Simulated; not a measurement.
Computed with an electronic-structure code on PBE0-D4/def2-TZVP structures; ΔE is electronic, products minus reactants. CBS: MP2 limit from def2 TZ/QZ plus the TZ coupled-cluster correction, frozen cores. This one scheme is used for every species. DFT in def2-TZVPP. HSE06 is defined as in plane-wave codes. Elements past krypton have def2 core potentials. For Hf outer-core shells are correlated without core-valence functions, which leaves a few kJ/mol of doubt a bond. One conformer a species, not always the lowest.

`[SiH3]O[Si]O[SiH3]` + `C[O][Hf]([NH2])([OH])[OH]` → `C[O][Hf]([NH2])([OH])[O][SiH3]` + `O[Si]O[SiH3]`  (ligand exchange at the Si–O bond)

```json
{"level": "HSE06", "ΔE (kJ/mol)": "-24.4"}
{"level": "CCSD/def2-TZVPP", "ΔE (kJ/mol)": "-27.1"}
```

Q: What does CCSD(T)/CBS give? (Best estimate.)

A: The calculation gave: -24.0 kJ/mol. The listed levels differ from it by -0.4, -3.1 kJ/mol.

Largest T1 diagnostic among the species: 0.015.

In def2-TZVPP, CCSD(T) changes the Hartree–Fock value by −3.9 kJ/mol (the triples alone add −0.6 kJ/mol) and MP2 changes it by −3.5 kJ/mol. Leaving LDA and LC-ωPBE aside and taking each functional with its dispersion term where it has one, the values, not all of them listed here, spread over 5.6 kJ/mol, from B97M-V to BLYP-D4. At CCSD(T), def2-SVP lies −4.9 kJ/mol from the extrapolated value and def2-TZVPP −3.8 kJ/mol.

CCSD(T)/CBS has its own doubt, a few kJ/mol and more with outer-core shells, so smaller differences from it don't rank the levels.

Wall times of runs on species here (8 to 16 atoms): BLYP-D4/def2-TZVPP single point (4 runs), 1.8 to 2.9 s each on 2 to 4 threads, plus one NVIDIA H100 GPU for 2 of the runs; PBE0-D4/def2-TZVP vibrational analysis (4 runs), 83 s to 2.5 min each on 2 to 4 threads, plus one NVIDIA H100 GPU for 2 of the runs. They ran on AMD EPYC 7R13 or Intel Xeon Platinum 8488C (where recorded). Some hosts and some GPUs were shared with other jobs. The program was a development build.
